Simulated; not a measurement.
Input (RI-MP2/def2-QZVPPD):
A basis named .json is the Basis Set Exchange file of that set.

Input:
```yaml
crystal:
  periodic: [false, false, false]
  atoms:
    - {symbol: Cu, position_ang: [0.00000000, 0.00000000, 0.00000000]}
    - {symbol: F, position_ang: [-0.00000000, -0.00000000, -1.71081561]}
    - {symbol: F, position_ang: [0.00000000, 0.00000000, 1.71081561]}
basis:
  gaussian:
    orbitals: def2-QZVPPD.json
    fitting: {mean_field: def2-universal-jkfit, correlation: def2-QZVPPD-RIFIT.json}
total_charge: 2
magnetization: {spin_polarized: true, initial_magnetization: 3}
correlation: {method: mp2, electrons: outside_noble_gas}
```

Output:

```
Functional definition: HF
integrals: 0.24 GiB planned
418 factors; integrals over basis functions are off by at most 1.4e0 eV
630 factors; integrals over basis functions are off by at most 7.1e-1 eV
mean field: 0.75 GiB planned
mean field evaluation 1: about -49957.9341 eV, gradient 1.1e2 eV
mean field evaluation 2: about -49836.8686 eV, gradient 2.8e2 eV
mean field evaluation 4: about -49981.6053 eV, gradient 1.7e1 eV
mean field evaluation 8: about -49985.2245 eV, gradient 9.5e-1 eV
mean field evaluation 16: about -49985.9784 eV, gradient 1.5e0 eV
mean field evaluation 32: about -49985.2271 eV, gradient 4.3e-2 eV
mean field evaluation 64: about -49986.0011 eV, gradient 9.5e-1 eV
mean field evaluation 96: about -49986.0094 eV, gradient 2.1e-2 eV
mean field evaluation 128: about -49977.3113 eV, gradient 4.0e0 eV
mean field evaluation 160: about -49983.1907 eV, gradient 1.5e1 eV
mean field -49986.01078100 eV, -1836.9520144668 hartree, gradient 8.9e-9 eV, S^2 3.760459; 16 other end points of the search recorded, 0 dependent functions left out
11 core orbitals not correlated
reference -49986.01078100 eV, -1836.9520144668 hartree; 13, 10 occupied and 208, 211 virtual orbitals, 630 factors
second order -22.19552805 eV of doubles, -0.00000000 eV of singles
Total energy: -50008.20630905 eV, -1837.7676850781 hartree
```

This state (charge 2, quartet) is run at the relaxed geometry of the species with charge 1 and multiplicity 3.
